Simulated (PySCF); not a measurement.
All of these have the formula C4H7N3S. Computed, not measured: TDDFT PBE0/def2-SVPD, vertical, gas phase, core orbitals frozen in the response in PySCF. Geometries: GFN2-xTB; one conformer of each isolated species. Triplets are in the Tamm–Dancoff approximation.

A. `CSc1cnn(C)n1`
B. `CN(C)C1=CN=NS1`
C. `n1(C)c(SC)nnc1`

Lowest singlet levels (six at most, fewer where fewer were computed) with oscillator strengths:

1. 284 nm (f 0.002); 257 nm (f 0.177); 253 nm (f 0.004); 229 nm (f 0.019); 219 nm (f 0.028); 198 nm (f 0.011); T1 3.34 eV
2. 238 nm (f 0.108); 237 nm (f 0.006); 208 nm (f 0.005); 199 nm (f 0.016); 197 nm (f 0.168); 193 nm (f 0.000); T1 4.09 eV
3. 235 nm (f 0.000); 215 nm (f 0.026); 211 nm (f 0.000); 208 nm (f 0.234); 193 nm (f 0.007); 192 nm (f 0.001); T1 4.59 eV

Question: Match each spectrum to its molecule.

Answer: 1 = B, 2 = A, 3 = C.
- A: S1 at 5.21 eV, HOMO→LUMO (92%); Löwdin shares by element: HOMO sulfur 48%, carbon 20% or more, nitrogen 11% or more (atoms not listed hold the other 22%); LUMO nitrogen 68%, carbon 11% or more (atoms not listed hold the other 21%); HOMO -6.22 and LUMO -0.17 eV.
- B: S1 at 4.37 eV, HOMO-1→LUMO (97%); Löwdin shares by element: HOMO nitrogen 46% or more, carbon 28% or more (atoms not listed hold the other 26%); LUMO nitrogen 41% or more, sulfur 22%, carbon 18% or more (atoms not listed hold the other 19%); HOMO -6.38 and LUMO -0.85 eV.
- C: S1 at 5.27 eV, HOMO→LUMO (85%), HOMO→LUMO+2 (9%); Löwdin shares by element: HOMO sulfur 42%, nitrogen 23% or more, carbon 12% or more (atoms not listed hold the other 23%); LUMO sulfur 46%, carbon 24% or more, hydrogen 5% or more (atoms not listed hold the other 26%); HOMO -6.43 and LUMO 0.20 eV; point group Cs, 2 of its 6 listed states under f = 0.0005.
A and C have S1 within 0.06 eV of each other; their strongest listed levels stand at 6.29 eV (f 0.168) and 5.96 eV (f 0.234).

Timing: 3 timed runs behind this (TDDFT PBE0/def2-SVPD; inputs of 15 atoms) took 43 s to 2.7 min of wall time each, on one thread of Arm Neoverse V1 (where recorded). Some hosts were shared with other jobs, which can slow a run.
